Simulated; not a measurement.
Geometry optimisation, DFT PBE, scalar-relativistic, plane waves, PAW.

Input file:

```yaml
crystal:
  lattice:
    - [7.67918, 0.0, 0.0]
    - [3.83959, 6.650365, 0.0]
    - [0.0, 0.0, 20.128765]
  atoms:
    - { symbol: H, position: [0.1666667, 0.1666667, 0.0496801] }
    - { symbol: H, position: [0.6666667, 0.1666667, 0.0496801] }
    - { symbol: H, position: [0.1666667, 0.6666667, 0.0496801] }
    - { symbol: H, position: [0.6666667, 0.6666667, 0.0496801] }
    - { symbol: Si, position: [0.1666667, 0.1666667, 0.1242004] }
    - { symbol: Si, position: [0.6666667, 0.1666667, 0.1242004] }
    - { symbol: Si, position: [0.1666667, 0.6666667, 0.1242004] }
    - { symbol: Si, position: [0.6666667, 0.6666667, 0.1242004] }
    - { symbol: Si, position: [-0.1666667, 0.3333333, 0.1631373] }
    - { symbol: Si, position: [0.3333333, 0.3333333, 0.1631373] }
    - { symbol: Si, position: [-0.1666667, 0.8333333, 0.1631373] }
    - { symbol: Si, position: [0.3333333, 0.8333333, 0.1631373] }
    - { symbol: Si, position: [-0.1666667, 0.3333333, 0.2799482] }
    - { symbol: Si, position: [0.3333333, 0.3333333, 0.2799482] }
    - { symbol: Si, position: [-0.1666667, 0.8333333, 0.2799482] }
    - { symbol: Si, position: [0.3333333, 0.8333333, 0.2799482] }
    - { symbol: Si, position: [0.0, 0.0, 0.3188852] }
    - { symbol: Si, position: [0.5, 0.0, 0.3188852] }
    - { symbol: Si, position: [0.0, 0.5, 0.3188852] }
    - { symbol: Si, position: [0.5, 0.5, 0.3188852] }
    - { symbol: F, position: [0.5, 0.0, 0.4038382] }
    - { symbol: F, position: [0.0, 0.5, 0.4038382] }
    - { symbol: F, position: [0.5, 0.5, 0.4038382] }
    - { symbol: H, position: [0.7581831, 0.7400165, 0.3884374] }
basis:
  ecutwfc: 420.0
kpoints:
  mp_grid: { grid: [2, 2, 1] }
hamiltonian:
  xc: pbe
  pseudopotentials: { kind: paw, paw: { folder: soft_1 } }
scf:
  occupations: { method: gaussian, width: 0.05 }
  lower_state_search: "off"
relax:
  f_tol: 0.03
  max_steps: 60
  adjacent_minimum: "off"
  constraints: [{ sites: [0, 1, 2, 3, 4, 5, 6, 7] }]
```

Command:

```bash
$ dft run input.yaml --threads 2 --pin off --max-ram 5120MiB --backend cpu --events-out ev --progress --plain --runs-dir out
```

Problem. Where does it end, and by what steps?

Solution. The forces met the threshold. Limits of this set-up: coarse k mesh, thin slab, slab without dipole correction. After 20 steps the energy has fallen by 2.447 eV; H24 moved furthest, 1.93 Å. Parted: Si15–Si18 (2.35 → 3.07 Å). Joined: Si15–H24 (2.46 → 1.68 Å), Si18–H24 (2.43 → 1.58 Å).

```tsv
step	energy less start (eV)	largest force component (eV/Å)	accepted
0	0.0000	1.875	yes
1	-0.4727	1.418	yes
2	-0.8896	1.353	yes
3	-1.1899	0.875	yes
4	-1.3802	0.592	yes
5	-1.4923	0.409	yes
6	-1.6063	0.519	yes
7	-1.8075	0.701	yes
8	-1.9614	0.252	yes
9	-1.9908	0.287	yes
10	-1.9912	0.223	yes
11	-2.0127	0.124	yes
12	-2.0166	0.152	yes
13	-2.0787	0.628	yes
14	-2.1264	0.872	yes
15	-2.3759	0.445	yes
16	-2.4262	0.297	yes
17	-2.4421	0.133	yes
18	-2.4456	0.061	yes
19	-2.4461	0.044	yes
20	-2.4471	0.012	yes
```

```xyz
24
Lattice="7.6792 0.0000 0.0000 3.8396 6.6504 0.0000 0.0000 0.0000 20.1288" Properties=species:S:1:pos:R:3
H 1.920 1.108 1.000
H 5.759 1.108 1.000
H 3.840 4.434 1.000
H 7.679 4.434 1.000
Si 1.920 1.108 2.500
Si 5.759 1.108 2.500
Si 3.840 4.434 2.500
Si 7.679 4.434 2.500
Si 0.004 2.222 3.284
Si 3.841 2.207 3.245
Si 1.918 5.547 3.250
Si 5.750 5.546 3.296
Si 0.046 2.168 5.646
Si 3.936 2.156 5.599
Si 2.320 5.498 5.566
Si 5.426 5.552 5.660
Si -0.085 0.110 6.904
Si 3.465 0.039 6.444
Si 2.023 3.283 6.332
Si 5.821 3.332 6.390
F 3.624 0.037 8.048
F 2.018 3.343 7.961
F 5.790 3.314 8.016
H 8.395 5.612 6.041
```

Run time: 2.7 min on 2 threads of Arm Neoverse V1, with other jobs on the host, peak memory 1.3 GiB.
